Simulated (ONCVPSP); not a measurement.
Pseudopotential generation for tantalum (Ta): ONCV, PBE, fully relativistic.

Input for ONCVPSP 4.0.1:

```
# ATOM AND REFERENCE CONFIGURATION
# atsym  z   nc   nv     iexc    psfile
  Ta 73.00    9    5        4      upf
#
#   n    l    f
    1    0    2.00
    2    0    2.00
    2    1    6.00
    3    0    2.00
    3    1    6.00
    3    2   10.00
    4    0    2.00
    4    1    6.00
    4    2   10.00
    4    3   14.00
    5    0    2.00
    5    1    6.00
    5    2    4.00
    6    0    1.00
#
# PSEUDOPOTENTIAL AND OPTIMIZATION
# lmax
    3
#
#   l,   rc,      ep,       ncon, nbas, qcut
    0    1.75    0.00    4    7    7.20
    1    2.10    0.00    3    7    6.80
    2    1.85    0.00    3    6    5.80
    3    1.15    0.00    4    9   16.70
#
# LOCAL POTENTIAL
# lloc, lpopt,  rc(5),   dvloc0
    4    5    0.80    1.00
#
# VANDERBILT-KLEINMAN-BYLANDER PROJECTORs
# l, nproj, debl
    0    2    2.20
    1    1    2.80
    2    3    0.70
    3    2    3.20
#
# MODEL CORE CHARGE
# icmod, fcfact, rcfact
    0    0.00    0.00
#
# LOG DERIVATIVE ANALYSIS
# epsh1, epsh2, depsh
   -4.00    5.00    0.02
#
# OUTPUT GRID
# rlmax, drl
    6.00    0.01
#
# TEST CONFIGURATIONS
# ncnf
    4
# nvcnf
#   n    l    f
    5
    4    3   14.00
    5    0    2.00
    5    1    6.00
    5    2    3.00
    6    0    2.00
#
    5
    4    3   14.00
    5    0    2.00
    5    1    6.00
    5    2    3.00
    6    0    1.00
#
    5
    4    3   14.00
    5    0    2.00
    5    1    6.00
    5    2    3.00
    6    0    0.00
#
    5
    4    3   14.00
    5    0    2.00
    5    1    6.00
    5    2    2.00
    6    0    2.00
#
```

Command:

```bash
oncvpspr.x < Ta.dat > Ta.out
```

Output (shortened: citation, most of the input echo, consistency checks and plot data are left out):

```
ONCVPSP  (Optimized Norm-Conservinng Vanderbilt PSeudopotential)
relativistic version 4.0.1

#   n    l    f        energy (Ha)
    1    0    2.00    -2.4724174D+03
    2    0    2.00    -4.2444434D+02
    2    1    6.00    -3.5890555D+02    -4.0558913D+02
    3    0    2.00    -9.7179501D+01
    3    1    6.00    -7.8760182D+01    -8.8810466D+01
    3    2   10.00    -6.2462104D+01    -6.4650820D+01
    4    0    2.00    -1.9763689D+01
    4    1    6.00    -1.4001025D+01    -1.6315054D+01
    4    2   10.00    -7.9149771D+00    -8.3400445D+00
    4    3   14.00    -8.1106664D-01    -8.8386992D-01
    5    0    2.00    -2.6149957D+00
    5    1    6.00    -1.3013759D+00    -1.6201781D+00
    5    2    4.00    -9.0060335D-02    -1.0943618D-01
    6    0    1.00    -1.8268103D-01

Reference configufation results
  iterations    31
  all-electron total energy (Ha)   -1.56258189D+04

Begin loop to  construct optimized pseudo wave functions
and semi-local pseudopoentials for all angular momenta

Calculating optimized projector #   1

 for l=   0

    Fraction of norm inside rc  0.946303
    Optimizing pswf for qcut=   7.20 a_B^-1,  ecut=  25.93 Ha
    Residual kinetic energy error=  2.53D-06 Ha

    Energy error per electron        Cutoff
         Ha          eV             Ha
         0.01000     0.27211       14.14
         0.00100     0.02721       18.49
         0.00010     0.00272       21.69
         0.00001     0.00027       24.22

Calculating optimized projector #   2

 for l=   0

    Fraction of norm inside rc  0.054161
    Optimizing pswf for qcut=   7.20 a_B^-1,  ecut=  25.93 Ha
    Residual kinetic energy error=  3.25D-06 Ha

    Energy error per electron        Cutoff
         Ha          eV             Ha
         0.01000     0.27211       10.82
         0.00100     0.02721       16.88
         0.00010     0.00272       21.18
         0.00001     0.00027       24.34

Calculating optimized projector #   1

 for l=   1

    Fraction of norm inside rc  0.931645
    Optimizing pswf for qcut=   6.80 a_B^-1,  ecut=  23.09 Ha
    Residual kinetic energy error=  7.65D-08 Ha

    Energy error per electron        Cutoff
         Ha          eV             Ha
         0.01000     0.27211        8.06
         0.00100     0.02721       10.35
         0.00010     0.00272       12.24
         0.00001     0.00027       13.99

Calculating optimized projector #   1

 for l=   1

    Fraction of norm inside rc  0.961048
    Optimizing pswf for qcut=   6.80 a_B^-1,  ecut=  23.09 Ha
    Residual kinetic energy error=  1.65D-08 Ha

    Energy error per electron        Cutoff
         Ha          eV             Ha
         0.01000     0.27211        9.87
         0.00100     0.02721       12.79
         0.00010     0.00272       15.35
         0.00001     0.00027       17.53

   Wellstate for l =  2  n =  6 kap= -3
     eigenvalue =   0.6099
     asymptotic potential =   1.1099
     half-point radius =  4.7096

   Wellstate for l =  2  n =  7 kap= -3
     eigenvalue =   1.3099
     asymptotic potential =   1.8099
     half-point radius =  5.1735

Calculating optimized projector #   1

 for l=   2

    Fraction of norm inside rc  0.372152
    Optimizing pswf for qcut=   5.81 a_B^-1,  ecut=  16.86 Ha
    Residual kinetic energy error=  1.64D-05 Ha

    Energy error per electron        Cutoff
         Ha          eV             Ha
         0.01000     0.27211        9.13
         0.00100     0.02721       12.43
         0.00010     0.00272       15.02
         0.00001     0.00027       17.90

Calculating optimized projector #   2

 for l=   2

    Fraction of norm inside rc  0.176971
    Optimizing pswf for qcut=   5.81 a_B^-1,  ecut=  16.86 Ha
    Residual kinetic energy error=  1.89D-05 Ha

    Energy error per electron        Cutoff
         Ha          eV             Ha
         0.01000     0.27211        9.22
         0.00100     0.02721       12.56
         0.00010     0.00272       15.34
         0.00001     0.00027       17.75

Calculating optimized projector #   3

 for l=   2

    Fraction of norm inside rc  0.099958
    Optimizing pswf for qcut=   5.81 a_B^-1,  ecut=  16.86 Ha
    Residual kinetic energy error=  2.66D-05 Ha

    Energy error per electron        Cutoff
         Ha          eV             Ha
         0.01000     0.27211        9.50
         0.00100     0.02721       12.83
         0.00010     0.00272       15.63
         0.00001     0.00027       17.89

   Wellstate for l =  2  n =  6 kap=  2
     eigenvalue =   0.5906

   Wellstate for l =  2  n =  7 kap=  2
     eigenvalue =   1.2971

Calculating optimized projector #   1

 for l=   2

    Fraction of norm inside rc  0.413176
    Optimizing pswf for qcut=   5.81 a_B^-1,  ecut=  16.86 Ha
    Residual kinetic energy error=  3.05D-05 Ha

    Energy error per electron        Cutoff
         Ha          eV             Ha
         0.01000     0.27211        9.71
         0.00100     0.02721       12.91
         0.00010     0.00272       15.77
         0.00001     0.00027       23.45

Calculating optimized projector #   2

 for l=   2

    Fraction of norm inside rc  0.172829
    Optimizing pswf for qcut=   5.81 a_B^-1,  ecut=  16.86 Ha
    Residual kinetic energy error=  3.15D-05 Ha

    Energy error per electron        Cutoff
         Ha          eV             Ha
         0.01000     0.27211        9.62
         0.00100     0.02721       12.94
         0.00010     0.00272       15.79
         0.00001     0.00027       20.31

Calculating optimized projector #   3

 for l=   2

    Fraction of norm inside rc  0.097685
    Optimizing pswf for qcut=   5.81 a_B^-1,  ecut=  16.86 Ha
    Residual kinetic energy error=  4.50D-05 Ha

    Energy error per electron        Cutoff
         Ha          eV             Ha
         0.01000     0.27211        9.92
         0.00100     0.02721       13.25
         0.00010     0.00272       16.08
         0.00001     0.00027       19.89

   Wellstate for l =  3  n =  6 kap= -4
     eigenvalue =   2.3889
     asymptotic potential =   2.8889
     half-point radius =  3.3814

Calculating optimized projector #   1

 for l=   3

    Fraction of norm inside rc  0.920892
    Optimizing pswf for qcut=  16.71 a_B^-1,  ecut= 139.63 Ha
    Residual kinetic energy error=  6.98D-07 Ha

    Energy error per electron        Cutoff
         Ha          eV             Ha
         0.01000     0.27211       99.10
         0.00100     0.02721      112.05
         0.00010     0.00272      121.84
         0.00001     0.00027      130.29

Calculating optimized projector #   2

 for l=   3

    Fraction of norm inside rc  0.047530
    Optimizing pswf for qcut=  16.71 a_B^-1,  ecut= 139.63 Ha
    Residual kinetic energy error=  9.40D-07 Ha

    Energy error per electron        Cutoff
         Ha          eV             Ha
         0.01000     0.27211       89.77
         0.00100     0.02721      107.09
         0.00010     0.00272      120.30
         0.00001     0.00027      130.23

   Wellstate for l =  3  n =  6 kap=  3
     eigenvalue =   2.3161

Calculating optimized projector #   1

 for l=   3

    Fraction of norm inside rc  0.926662
    Optimizing pswf for qcut=  16.71 a_B^-1,  ecut= 139.63 Ha
    Residual kinetic energy error=  6.88D-07 Ha

    Energy error per electron        Cutoff
         Ha          eV             Ha
         0.01000     0.27211       99.37
         0.00100     0.02721      112.32
         0.00010     0.00272      122.07
         0.00001     0.00027      130.45

Calculating optimized projector #   2

 for l=   3

    Fraction of norm inside rc  0.047857
    Optimizing pswf for qcut=  16.71 a_B^-1,  ecut= 139.63 Ha
    Residual kinetic energy error=  1.00D-06 Ha

    Energy error per electron        Cutoff
         Ha          eV             Ha
         0.01000     0.27211       90.08
         0.00100     0.02721      107.34
         0.00010     0.00272      120.09
         0.00001     0.00027      130.43

Construct Vanderbilt / Kleinmman-Bylander projectors

B matrix Hermiticity error, ll=  0  kap= -1
   1   2    2.8735D-04

  Orthonormal projector coefficients  2.2481E+01  1.8402E+00

B matrix Hermiticity error, ll=  2  kap= -3
   1   2    5.4336D-05
   1   3   -9.5442D-05
   2   3    4.0230D-05

  Orthonormal projector coefficients  1.1354E+01  1.0514E+00  8.9405E-02

B matrix Hermiticity error, ll=  2  kap=  2
   1   2    5.8102D-05
   1   3   -1.0172D-04
   2   3    4.0413D-05

  Orthonormal projector coefficients  1.1560E+01  1.0476E+00  1.0557E-01

B matrix Hermiticity error, ll=  3  kap= -4
   1   2   -7.0307D-04

  Orthonormal projector coefficients -1.8471E+01 -7.0494E+00

B matrix Hermiticity error, ll=  3  kap=  3
   1   2   -7.2039D-04

  Orthonormal projector coefficients -1.8646E+01 -7.1530E+00

 Orthonormal scalar projector coefficients, l =  1
  1.1700E+01  1.4943E-02

 Orthonormal spin-orbit projector coefficients, l =  1
 -7.9290E-01  4.4100E-01

 Orthonormal scalar projector coefficients, l =  2
  1.1431E+01  1.0456E+00  8.3283E-02  1.8132E-02  3.3527E-03  4.2840E-05

 Orthonormal spin-orbit projector coefficients, l =  2
 -2.5445E-01  1.2571E-01  5.9306E-02 -2.8959E-02  1.2291E-02 -1.1375E-03

 Orthonormal scalar projector coefficients, l =  3
 -1.8546E+01 -7.0938E+00 -1.1073E-06 -1.8644E-07

 Orthonormal spin-orbit projector coefficients, l =  3
  5.0386E-02  2.9556E-02 -1.3011E-04 -1.5575E-05

Pseudoatom total energy -323.235342

Diagnostic tests using Vanderbilt-Kleinman-Bylander pseudopotentials
  relativistic with J = L +/- 1/2 projectors

   l  kap   rcore       rmatch      e in        delta e    norm test   slope test

   0  -1   1.7564792   1.8098097  -2.6149957   0.0000035   1.0002107   1.0002024
   0  -1   1.7564792   1.8098097  -0.1826810   0.0000034   1.0000390   1.0000312

   1  -2   2.1017566   2.1655705  -1.3013759  -0.0000004   0.9999981   1.0000003
   1   1   2.1017566   2.1655705  -1.6201781  -0.0000002   1.0000018   0.9999947

   2  -3   1.8536376   1.9099181  -0.0900603  -0.0000058   1.0000398   1.0000055
   2   2   1.8536376   1.9099181  -0.1094362   0.0000004   1.0000521   0.9999438
   2  -3   1.8536376   1.9099181   0.6099397  -0.0000062   1.0001770   1.0001770
   2   2   1.8536376   1.9099181   0.5970552  -0.0000086   1.0001798   1.0001798
   2  -3   1.8536376   1.9099181   1.3099397   0.0000005   1.0002455   1.0002455
   2   2   1.8536376   1.9099181   1.2995982   0.0000029   1.0002476   1.0002476

   3  -4   1.1555383   1.1906230  -0.8110666  -0.0000207   1.0004244   1.0004845
   3   3   1.1555383   1.1906230  -0.8838699   0.0000031   1.0004753   1.0004357
   3  -4   1.1555383   1.1906230   2.3889334   0.0001591   1.0005090   1.0005090
   3   3   1.1555383   1.1906230   2.3838904   0.0002093   1.0004944   1.0004944

Diagnostic tests using Vanderbilt-Kleinman-Bylander pseudopotentials
  relativistic with scalar and spin-orbit non-local projectors

   l  kap   rcore       rmatch      e in        delta e    norm test   slope test

   0  -1   1.7564792   1.8098097  -2.6149957   0.0000035   1.0002107   1.0002024
   0  -1   1.7564792   1.8098097  -0.1826810   0.0000034   1.0000390   1.0000312

   1  -2   2.1017566   2.1655705  -1.3013759  -0.0000004   0.9999981   1.0000003
   1   1   2.1017566   2.1655705  -1.6201781  -0.0000002   1.0000018   0.9999947

   2  -3   1.8536376   1.9099181  -0.0900603  -0.0003847   0.9994757   0.9934495
   2   2   1.8536376   1.9099181  -0.1094362  -0.0004168   0.9996102   0.9949224
   2  -3   1.8536376   1.9099181   0.6099397  -0.0009885   1.0001485   1.0001485
   2   2   1.8536376   1.9099181   0.5970552  -0.0009686   1.0001320   1.0001320
   2  -3   1.8536376   1.9099181   1.3099397  -0.0008499   1.0000829   1.0000829
   2   2   1.8536376   1.9099181   1.2995982  -0.0007923   1.0000613   1.0000613

   3  -4   1.1555383   1.1906230  -0.8110666  -0.0000147   1.0004267   1.0004890
   3   3   1.1555383   1.1906230  -0.8838699  -0.0000046   1.0004722   1.0004299
   3  -4   1.1555383   1.1906230   2.3889334   0.0001628   1.0005075   1.0005075
   3   3   1.1555383   1.1906230   2.3838904   0.0002040   1.0004964   1.0004964

Ghost test for J = L + 1/2

 Testing for bound ghosts
   n   l    E NL Schr. Eq   E Basis Diag.   E Cutoff

       0                      -10.241775     61.73  WARNING - GHOST(-)
   1   0       -2.614992       -2.614968     61.73
   2   0       -0.182678       -0.129165     61.73

       1                       -2.515790     35.51  WARNING - GHOST(-)
   2   1       -1.301376       -1.301265     35.51

   3   2       -0.090066       -0.076893     74.89

   4   3       -0.811087       -0.810744    370.38

 Testing for highly-localized positive-energy ghosts
       l    <radius>/rc     E Basis Diag.   E Cutoff

       2        0.964671       10.845847     74.89  WARNING - GHOST(+)

Ghost test for J = L - 1/2

 Testing for bound ghosts
   n   l    E NL Schr. Eq   E Basis Diag.   E Cutoff

       0                      -10.241775     61.73  WARNING - GHOST(-)
   1   0       -2.614992       -2.614968     61.73
   2   0       -0.182678       -0.129165     61.73

   2   1       -1.620178       -1.619984     35.51

   3   2       -0.109436       -0.099026     74.89

   4   3       -0.883867       -0.883589    370.38

 Testing for highly-localized positive-energy ghosts
       l    <radius>/rc     E Basis Diag.   E Cutoff

       1        0.212707       -1.384096     35.51  WARNING - GHOST(+)

Test configuration 0

   n   l kap    f        eae           eps        diff
   1   0  -1  2.0000-2472.41738733
   2   0  -1  2.0000 -424.44434046
   2   1  -2  4.0000 -358.90554696
   2   1   1  2.0000 -405.58913101
   3   0  -1  2.0000  -97.17950107
   3   1  -2  4.0000  -78.76018227
   3   1   1  2.0000  -88.81046596
   3   2  -3  6.0000  -62.46210445
   3   2   2  4.0000  -64.65081996
   4   0  -1  2.0000  -19.76368915
   4   1  -2  4.0000  -14.00102538
   4   1   1  2.0000  -16.31505371
   4   2  -3  6.0000   -7.91497712
   4   2   2  4.0000   -8.34004455
   4   3  -4  8.0000   -0.81106664   -0.81108736   -2.07E-05
   4   3   3  6.0000   -0.88386992   -0.88386684    3.08E-06
   5   0  -1  2.0000   -2.61499568   -2.61499214    3.54E-06
   5   1  -2  4.0000   -1.30137589   -1.30137625   -3.63E-07
   5   1   1  2.0000   -1.62017806   -1.62017822   -1.59E-07
   5   2  -3  2.4000   -0.09006034   -0.09006617   -5.83E-06
   5   2   2  1.6000   -0.10943618   -0.10943576    4.13E-07
   6   0  -1  1.0000   -0.18268103   -0.18267761    3.42E-06

    Total energies and differences
      AE_ref= -1.56258189E+04  AE_tst= -1.56258189E+04  dif=  0.00E+00
      PS_ref= -3.23235342E+02  PS_tst= -3.23235342E+02  dif=  1.66E-11
      PSP excitation error= -1.66E-11

Test configuration 1

   n   l kap    f        eae           eps        diff
   1   0  -1  2.0000-2472.47578753
   2   0  -1  2.0000 -424.50630433
   2   1  -2  4.0000 -358.96746263
   2   1   1  2.0000 -405.65082697
   3   0  -1  2.0000  -97.24075466
   3   1  -2  4.0000  -78.82142750
   3   1   1  2.0000  -88.87173673
   3   2  -3  6.0000  -62.52363264
   3   2   2  4.0000  -64.71237436
   4   0  -1  2.0000  -19.82509818
   4   1  -2  4.0000  -14.06264289
   4   1   1  2.0000  -16.37651928
   4   2  -3  6.0000   -7.97691030
   4   2   2  4.0000   -8.40191096
   4   3  -4  8.0000   -0.87301315   -0.87096755    2.05E-03
   4   3   3  6.0000   -0.94583964   -0.94372820    2.11E-03
   5   0  -1  2.0000   -2.67662256   -2.67571337    9.09E-04
   5   1  -2  4.0000   -1.35746156   -1.35734661    1.15E-04
   5   1   1  2.0000   -1.67898225   -1.67857860    4.04E-04
   5   2  -3  1.8000   -0.12375282   -0.12389519   -1.42E-04
   5   2   2  1.2000   -0.14521958   -0.14534884   -1.29E-04
   6   0  -1  2.0000   -0.20013872   -0.20004597    9.27E-05

    Total energies and differences
      AE_ref= -1.56258189E+04  AE_tst= -1.56258956E+04  dif= -7.68E-02
      PS_ref= -3.23235342E+02  PS_tst= -3.23312024E+02  dif= -7.67E-02
      PSP excitation error= -1.08E-04

Test configuration 2

   n   l kap    f        eae           eps        diff
   1   0  -1  2.0000-2472.74249444
   2   0  -1  2.0000 -424.77094857
   2   1  -2  4.0000 -359.23213905
   2   1   1  2.0000 -405.91564090
   3   0  -1  2.0000  -97.50543379
   3   1  -2  4.0000  -79.08610922
   3   1   1  2.0000  -89.13642302
   3   2  -3  6.0000  -62.78820568
   3   2   2  4.0000  -64.97694204
   4   0  -1  2.0000  -20.08982065
   4   1  -2  4.0000  -14.32731156
   4   1   1  2.0000  -16.64122298
   4   2  -3  6.0000   -8.24145360
   4   2   2  4.0000   -8.66647511
   4   3  -4  8.0000   -1.13745071   -1.13638880    1.06E-03
   4   3   3  6.0000   -1.21028104   -1.20917690    1.10E-03
   5   0  -1  2.0000   -2.94109666   -2.94052759    5.69E-04
   5   1  -2  4.0000   -1.62272747   -1.62259744    1.30E-04
   5   1   1  2.0000   -1.94395535   -1.94366043    2.95E-04
   5   2  -3  1.8000   -0.37607672   -0.37615183   -7.51E-05
   5   2   2  1.2000   -0.39956163   -0.39962237   -6.07E-05
   6   0  -1  1.0000   -0.42699195   -0.42692835    6.36E-05

    Total energies and differences
      AE_ref= -1.56258189E+04  AE_tst= -1.56255843E+04  dif=  2.35E-01
      PS_ref= -3.23235342E+02  PS_tst= -3.23000763E+02  dif=  2.35E-01
      PSP excitation error= -2.79E-05

Test configuration 3

   n   l kap    f        eae           eps        diff
   1   0  -1  2.0000-2473.05302545
   2   0  -1  2.0000 -425.07869424
   2   1  -2  4.0000 -359.53993809
   2   1   1  2.0000 -406.22363903
   3   0  -1  2.0000  -97.81279430
   3   1  -2  4.0000  -79.39346974
   3   1   1  2.0000  -89.44381489
   3   2  -3  6.0000  -63.09548357
   3   2   2  4.0000  -65.28422450
   4   0  -1  2.0000  -20.39724783
   4   1  -2  4.0000  -14.63470726
   4   1   1  2.0000  -16.94863456
   4   2  -3  6.0000   -8.54871382
   4   2   2  4.0000   -8.97375381
   4   3  -4  8.0000   -1.44441393   -1.44434888    6.50E-05
   4   3   3  6.0000   -1.51726637   -1.51718711    7.93E-05
   5   0  -1  2.0000   -3.24759071   -3.24729852    2.92E-04
   5   1  -2  4.0000   -1.92845067   -1.92823182    2.19E-04
   5   1   1  2.0000   -2.25020058   -2.24994380    2.57E-04
   5   2  -3  1.8000   -0.66244581   -0.66240562    4.02E-05
   5   2   2  1.2000   -0.68817627   -0.68812079    5.55E-05
   6   0  -1  0.0000   -0.67714867   -0.67714867    0.00E+00

    Total energies and differences
      AE_ref= -1.56258189E+04  AE_tst= -1.56250340E+04  dif=  7.85E-01
      PS_ref= -3.23235342E+02  PS_tst= -3.22450535E+02  dif=  7.85E-01
      PSP excitation error=  1.17E-05

Test configuration 4

   n   l kap    f        eae           eps        diff
   1   0  -1  2.0000-2472.83374631
   2   0  -1  2.0000 -424.86686078
   2   1  -2  4.0000 -359.32801034
   2   1   1  2.0000 -406.01124632
   3   0  -1  2.0000  -97.59982051
   3   1  -2  4.0000  -79.18047953
   3   1   1  2.0000  -89.23086439
   3   2  -3  6.0000  -62.88303349
   3   2   2  4.0000  -65.07182092
   4   0  -1  2.0000  -20.18423205
   4   1  -2  4.0000  -14.42200269
   4   1   1  2.0000  -16.73571289
   4   2  -3  6.0000   -8.33655173
   4   2   2  4.0000   -8.76148915
   4   3  -4  8.0000   -1.23228597   -1.22820091    4.09E-03
   4   3   3  6.0000   -1.30516610   -1.30097688    4.19E-03
   5   0  -1  2.0000   -3.03433025   -3.03257646    1.75E-03
   5   1  -2  4.0000   -1.70777613   -1.70762329    1.53E-04
   5   1   1  2.0000   -2.03298739   -2.03223893    7.48E-04
   5   2  -3  1.2000   -0.43444933   -0.43482084   -3.72E-04
   5   2   2  0.8000   -0.46012544   -0.46046309   -3.38E-04
   6   0  -1  2.0000   -0.46047776   -0.46030675    1.71E-04

    Total energies and differences
      AE_ref= -1.56258189E+04  AE_tst= -1.56256133E+04  dif=  2.06E-01
      PS_ref= -3.23235342E+02  PS_tst= -3.23029429E+02  dif=  2.06E-01
      PSP excitation error= -3.48E-04
```

Note: ghosts flagged at negative energy: s at -278.7 eV, p3/2 at -68.5 eV, p1/2 at -37.7 eV; GHOST(+) flagged for d5/2 at 295.1 eV. A true bound ghost makes a file unfit for plane-wave use.

The run took about 17 s on one core of a shared server CPU.
